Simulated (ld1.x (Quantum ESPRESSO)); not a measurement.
## Plane-wave convergence, TM potential for Np (Z = 93)

```
Element                 : neptunium
Generator               : ld1.x (Quantum ESPRESSO) 7.5
Type                    : norm-conserving Troullier–Martins (Kleinman–Bylander form)
Functional              : PBE
Relativity              : scalar-relativistic
Frozen core             : [Xe] 4f14 5d10
Valence charge          : 15
Reference configuration : 5f4 6s2 6p6 6d0 7s0 7p0 (charge +3)
Partial waves           : 6p (bound): rc 1.60 bohr; 6d (bound, empty): rc 3.90 bohr; 5f (bound): rc 1.20 bohr; 6s (bound): rc 1.50 bohr
Local potential         : the s channel
Core correction         : none
```

The pseudo-atom Hamiltonian at the reference potential is diagonalised in spherical Bessel functions j_l(qr) that vanish at 20 bohr, with q² up to the cutoff. All-electron valence levels (Ry): 6p -3.4290, 7p -1.1858, 6d -1.6562, 5f -1.9896, 6s -5.3625, 7s -1.6333.

Task: How do the lowest levels (Ry) of each channel move with the cutoff, and are there ghosts?

Result:

```json
{"cutoff (Ry)": "8", "p #1": "-3.3097", "p #2": "-1.1625", "p #3": "-0.5919", "d #1": "-1.6464", "f #1": "-0.7930", "s #1": "-4.6888", "s #2": "-1.4609", "Σ f·Δε (mRy)": "6849.5"}
{"cutoff (Ry)": "12", "p #1": "-3.3251", "p #2": "-1.1649", "p #3": "-0.5929", "d #1": "-1.6560", "f #1": "-0.8481", "s #1": "-5.0629", "s #2": "-1.5493", "Σ f·Δε (mRy)": "5788.5"}
{"cutoff (Ry)": "21", "p #1": "-3.4119", "p #2": "-1.1850", "p #3": "-0.5998", "d #1": "-1.6562", "f #1": "-0.9464", "s #1": "-5.3105", "s #2": "-1.6311", "Σ f·Δε (mRy)": "4379.0"}
{"cutoff (Ry)": "30", "p #1": "-3.4236", "p #2": "-1.1902", "p #3": "-0.6020", "d #1": "-1.6562", "f #1": "-1.0490", "s #1": "-5.3158", "s #2": "-1.6349", "Σ f·Δε (mRy)": "3888.4"}
{"cutoff (Ry)": "40", "p #1": "-3.4252", "p #2": "-1.1903", "p #3": "-0.6020", "d #1": "-1.6562", "f #1": "-1.1819", "s #1": "-5.3406", "s #2": "-1.6386", "Σ f·Δε (mRy)": "3297.5"}
{"cutoff (Ry)": "50", "p #1": "-3.4280", "p #2": "-1.1907", "p #3": "-0.6021", "d #1": "-1.6562", "f #1": "-1.3892", "s #1": "-5.3575", "s #2": "-1.6429", "Σ f·Δε (mRy)": "2417.4"}
{"cutoff (Ry)": "70", "p #1": "-3.4287", "p #2": "-1.1908", "p #3": "-0.6022", "d #1": "-1.6562", "f #1": "-1.7567", "s #1": "-5.3608", "s #2": "-1.6443", "Σ f·Δε (mRy)": "936.7"}
{"cutoff (Ry)": "90", "p #1": "-3.4289", "p #2": "-1.1908", "p #3": "-0.6022", "d #1": "-1.6562", "f #1": "-1.9257", "s #1": "-5.3619", "s #2": "-1.6444", "Σ f·Δε (mRy)": "256.8"}
{"cutoff (Ry)": "110", "p #1": "-3.4290", "p #2": "-1.1908", "p #3": "-0.6022", "d #1": "-1.6562", "f #1": "-1.9781", "s #1": "-5.3625", "s #2": "-1.6446", "Σ f·Δε (mRy)": "45.9"}
{"cutoff (Ry)": "160", "p #1": "-3.4290", "p #2": "-1.1908", "p #3": "-0.6022", "d #1": "-1.6562", "f #1": "-1.9894", "s #1": "-5.3626", "s #2": "-1.6446", "Σ f·Δε (mRy)": "0.4"}
{"cutoff (Ry)": "200", "p #1": "-3.4290", "p #2": "-1.1908", "p #3": "-0.6022", "d #1": "-1.6562", "f #1": "-1.9894", "s #1": "-5.3626", "s #2": "-1.6446", "Σ f·Δε (mRy)": "0.3"}
{"cutoff (Ry)": "400", "p #1": "-3.4290", "p #2": "-1.1908", "p #3": "-0.6022", "d #1": "-1.6562", "f #1": "-1.9895", "s #1": "-5.3626", "s #2": "-1.6446", "Σ f·Δε (mRy)": "0.0"}
```

Result: no extra level below or beside the all-electron valence levels (p, d, f, s tested); 10 mRy is reached at 140 Ry and 1 mRy at 160 Ry.

Run time: the calculation behind this took 2.6 s on one thread (processor not recorded).
